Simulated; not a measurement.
The numbers below are computed, except where a source is named.
All-electron atom: Tl7+ in [Kr] 4d10 4f14 5s2 5p(1/2: 1, 3/2: 4) 5d(3/2: 4, 5/2: 3) (not the ground configuration).

Level of theory: Dirac Kohn-Sham, PBE, spin-unpolarised, spherical densities, finite nucleus; Fermi nuclear charge, rms radius 5.4759 fm (a radial shooting solver on a logarithmic mesh with Libxc functionals).

Energy parts (eV):
| part | energy |
|---|---|
| total | -551504.82 |
| kinetic | 638507.52 |
| electron-nucleus | -1385188.14 |
| Hartree | 205461.20 |
| exchange-correlation | -10285.40 |

Orbitals (lengths in bohr, moments of r in powers of bohr; <r^-3> diverges for s and p1/2):
1s1/2: occ. 2; eigenvalue (eV) -85543.44; <r^4> 3.762e-07; <r^2> 0.0003691
2s1/2: occ. 2; eigenvalue (eV) -15308.93; <r^4> 0.00005418; <r^2> 0.005550
2p1/2: occ. 2; eigenvalue (eV) -14705.14; <r^4> 0.00003200; <r^2> 0.003911
2p3/2: occ. 4; eigenvalue (eV) -12639.57; <r^4> 0.00005093; <r^2> 0.005095; <r^-3> 22400
3s1/2: occ. 2; eigenvalue (eV) -3736.140; <r^4> 0.001960; <r^2> 0.03598
3p1/2: occ. 2; eigenvalue (eV) -3462.577; <r^4> 0.001701; <r^2> 0.03272
3p3/2: occ. 4; eigenvalue (eV) -3003.317; <r^4> 0.002393; <r^2> 0.03908; <r^-3> 5263
3d3/2: occ. 4; eigenvalue (eV) -2549.951; <r^4> 0.001575; <r^2> 0.02986; <r^-3> 922.2
3d5/2: occ. 6; eigenvalue (eV) -2451.848; <r^4> 0.001744; <r^2> 0.03159; <r^-3> 756.8
4s1/2: occ. 2; eigenvalue (eV) -917.3951; <r^4> 0.04324; <r^2> 0.1731
4p1/2: occ. 2; eigenvalue (eV) -799.2552; <r^4> 0.04574; <r^2> 0.1758
4p3/2: occ. 4; eigenvalue (eV) -687.5118; <r^4> 0.06346; <r^2> 0.2074; <r^-3> 1286
4d3/2: occ. 4; eigenvalue (eV) -494.1957; <r^4> 0.07387; <r^2> 0.2165; <r^-3> 203.8
4d5/2: occ. 6; eigenvalue (eV) -473.3196; <r^4> 0.08143; <r^2> 0.2274; <r^-3> 163.4
5s1/2: occ. 2; eigenvalue (eV) -234.1723; <r^4> 0.9851; <r^2> 0.8331
4f5/2: occ. 6; eigenvalue (eV) -223.6192; <r^4> 0.1271; <r^2> 0.2554; <r^-3> 35.48
4f7/2: occ. 8; eigenvalue (eV) -218.9837; <r^4> 0.1340; <r^2> 0.2623; <r^-3> 33.66
5p1/2: occ. 1; eigenvalue (eV) -193.5086; <r^4> 1.287; <r^2> 0.9431
5p3/2: occ. 4; eigenvalue (eV) -171.7405; <r^4> 1.786; <r^2> 1.112; <r^-3> 249.8
5d3/2: occ. 4; eigenvalue (eV) -112.9329; <r^4> 3.685; <r^2> 1.561; <r^-3> 29.93
5d5/2: occ. 3; eigenvalue (eV) -109.9086; <r^4> 4.039; <r^2> 1.635; <r^-3> 23.90

The highest occupied level is 5d5/2 at -109.91 eV. Summed over all electrons, <r^2> = 26.24 bohr^2, which gives a Langevin (diamagnetic) susceptibility term of -20.8 x 10^-6 cm^3/mol. The electron density at the nucleus is 2.523e+06 e/bohr^3. The density falls to 0.001 e/bohr^3 at r = 2.68 bohr.

The run behind this took 0.2 s (wall time) on one thread (processor not recorded).
